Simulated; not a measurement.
Results of a calculation; reference values are marked as such.
All-electron atom: the astatine ion At27+ in [Kr] 4d10 4f12. Code: a radial shooting solver on a logarithmic mesh with Libxc functionals. Model: scalar-relativistic Kohn-Sham, LB94 model potential, spin-polarised, spherical densities, finite nucleus; open shells are filled with parallel spins first (spin-orbit coupling, left out, can overturn this in heavy ions); Fermi nuclear charge, rms radius 5.5391 fm.

Normalised radial functions P(r) = r R(r), r in bohr:

```
   r/bohr * 4s down (the largest magnitude, 1.99, reaches the edge; | marks zero)
0.0009653                             |  *
 0.001395                             |   *
 0.002015                             |    *
 0.002911                             |     *
 0.004207                             |      *
 0.006029                             |      *
 0.008711                             |      *
  0.01259                             |   *
  0.01819                             *
  0.02628                       *     |
  0.03796                  *          |
  0.05485                     *       |
  0.07862                             |  *
   0.1136                             |              *
   0.1641                             |         *
   0.2371               *             |
   0.3426  *                          |
    0.495            *                |
   0.7153                         *   |
    1.025                             *
```

4s down: eigenvalue -1759.4 eV, 3 radial nodes at r = 0.0177, 0.0724, 0.194 bohr, <r> = 0.359 bohr, 90 % of the charge inside 0.513 bohr.

Timing: the run behind this took 0.21 s of wall time on one thread (processor not recorded).
